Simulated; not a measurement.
`C[SiH](O)C=O` + `N=C[SiH2][SeH]` → `C[SiH2]C=O` + `N=C(O)[SiH2][SeH]`  (redistribution)

Calculated with an electronic-structure code (gas phase, PBE0-D4/def2-TZVP geometries, no zero-point term in ΔE). CBS: MP2 limit from def2 TZ/QZ plus the TZ coupled-cluster correction, frozen cores. DFT in def2-TZVPP. B3LYP here is the variant with VWN-RPA as its local correlation; programs differ in this. For Se outer-core shells are correlated without core-valence functions, which leaves a few kJ/mol of doubt a bond. Scalar relativity is left out up to krypton. One conformer a species, not always the lowest.

`C[SiH](O)C=O`:

```xyz
11

C     0.535   -0.932   -1.196
Si   -0.428    0.335   -0.239
O     0.238    1.830   -0.341
C    -0.398   -0.030    1.651
O     0.043    0.823    2.389
H     1.566   -0.997   -0.841
H     0.557   -0.667   -2.256
H     0.072   -1.918   -1.107
H    -1.849    0.337   -0.683
H     0.432    2.204    0.527
H    -0.767   -0.985    2.095
```

`N=C[SiH2][SeH]`:

```xyz
9

N     1.385   -1.165   -0.607
C     1.026   -0.048   -0.124
Si   -0.736    0.546   -0.431
Se   -1.855    0.673    1.552
H     2.350   -1.393   -0.356
H     1.692    0.575    0.492
H    -1.393   -0.366   -1.394
H    -0.731    1.949   -0.920
H    -1.739   -0.772    1.788
```

`C[SiH2]C=O`:

```xyz
10

C     0.491    1.146   -0.729
Si   -0.723   -0.106   -0.084
C     0.191   -1.370    1.045
O     1.377   -1.300    1.255
H     1.279    0.651   -1.300
H     0.962    1.679    0.100
H    -0.001    1.876   -1.376
H    -1.376   -0.890   -1.170
H    -1.803    0.507    0.739
H    -0.396   -2.194    1.520
```

`N=C(O)[SiH2][SeH]`:

Z-matrix (Å, degrees):
```
Si
Se 1 2.274
C 1 1.898 2 110.0
H 1 1.478 2 111.9 3 -119.4
H 1 1.482 2 105.0 3 118.8
H 2 1.470 1 92.2 3 65.7
O 3 1.352 1 114.1 2 79.8
N 3 1.264 1 118.2 2 -98.2
H 7 0.967 3 109.8 1 -176.1
H 8 1.024 3 113.5 1 177.5
```

```tsv
level	ΔE (kcal/mol)	difference from CCSD(T)/CBS
PBE-D4	22.7	-6.3
r2SCAN-D4	25.2	-3.8
PBE0-D4	24.6	-4.4
B3LYP-D4	26.2	-2.8
ωB97X-V	26.1	-2.9
ωB97M-V	27.2	-1.8
B2PLYP	27.3	-1.7
PBE	22.8	-6.2
r2SCAN	25.3	-3.7
PBE0	24.7	-4.3
B3LYP	26.3	-2.7
HF/def2-TZVPP	29.5	0.5
MP2/def2-TZVPP	28.6	-0.4
SCS-MP2/def2-TZVPP	28.7	-0.3
CCSD/def2-TZVPP	28.7	-0.3
CCSD(T)/def2-TZVPP	27.9	-1.1
HF/def2-QZVPP	29.8	0.8
MP2/def2-QZVPP	29.2	0.2
SCS-MP2/def2-QZVPP	29.4	0.4
HF/CBS(def2)	29.9	0.9
MP2/CBS(def2)	29.6	0.6
CCSD/CBS(def2)	29.7	0.7
CCSD(T)/CBS	29.0	0
```

Largest T1 diagnostic among the species: 0.014.

From PBE to PBE0 (25 % exact exchange), in def2-TZVPP and without D4, ΔE moves by +1.9 kcal/mol. In def2-TZVPP, CCSD(T) changes the Hartree–Fock value by −1.6 kcal/mol (the triples alone add −0.7 kcal/mol) and MP2 changes it by −1.0 kcal/mol.

CCSD(T)/CBS has its own doubt, a few kJ/mol and more with outer-core shells, so smaller differences from it don't rank the levels.

Wall times of runs on species here (9 to 11 atoms): PBE-D4/def2-TZVPP single point (4 runs), 2.2 to 3.3 s each; B3LYP-D4/def2-TZVPP single point (4 runs), 3.7 to 7 s each; wB97X-V/def2-TZVPP single point (4 runs), 6.5 to 11 s each; wB97M-V/def2-TZVPP single point (4 runs), 9 to 16 s each; PBE0-D4/def2-TZVP relaxation (4 runs), 25 to 83 s each; PBE0-D4/def2-TZVP vibrational analysis (2 runs), 1.8 to 2.4 min each. They ran on 2 to 4 threads of Arm Neoverse V1 or Arm Neoverse V2. The hosts were shared with other jobs. The program was a development build.
